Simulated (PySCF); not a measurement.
Core levels of W(CO)6 (SMILES [O+]#[C-]->[W](<-[C-]#[O+])(<-[C-]#[O+])(<-[C-]#[O+])(<-[C-]#[O+])<-[C-]#[O+])

Cartesian coordinates in Å; atom numbers follow the order of the lines, from 1:
```xyz
13

W     0.001    0.000    0.000
C    -0.010   -0.003    2.010
O    -0.018   -0.005    3.147
C     0.010    0.004   -2.011
O     0.016    0.008   -3.147
C     2.011    0.008    0.006
O     3.148    0.014    0.008
C    -2.010   -0.009   -0.008
O    -3.147   -0.015   -0.012
C    -0.010    2.010    0.003
O    -0.017    3.147    0.006
C     0.011   -2.010   -0.001
O     0.016   -3.147    0.000
```

Calculated values (PySCF 2.14 with density-fitted X2C routines): core levels, PBE0/x2c-SVPall-2c (x2c-SVPall-2c with s functions decontracted on W), no solvent, finite nuclei, GFN2-xTB geometry. The geometry comes from tight binding, so the shape of the complex may be an artefact.

Spinor energies are not binding energies: they lack relaxation and carry the functional's self-interaction error, while the splittings of deep shells compare well with spectra.

Question: List the spinor energies −ε of W1 between 25 eV and 9 keV with their spin–orbit splittings (two-component X2C with spin–orbit coupling (screened-nuclear two-electron part)).

Answer: 
```tsv
shell	−ε (eV)	splitting (eV)
3s	2781.6	
3p1/2	2545.7	293.67
3p3/2	2252.0	
3d3/2	1856.0	63.42
3d5/2	1792.6	
4s	581.1	
4p1/2	482.8	68.28
4p3/2	414.5	
4d3/2	253.10	12.68
4d5/2	240.42	
4f5/2	36.88	2.18
4f7/2	34.70	
5s	82.06	
5p1/2	52.19	9.46
5p3/2	42.72
```

The PySCF run behind this (13 atoms in its input) took 14 min on one thread of Arm Neoverse V2, with a peak memory of 2.1 GiB. The host was shared with other jobs.
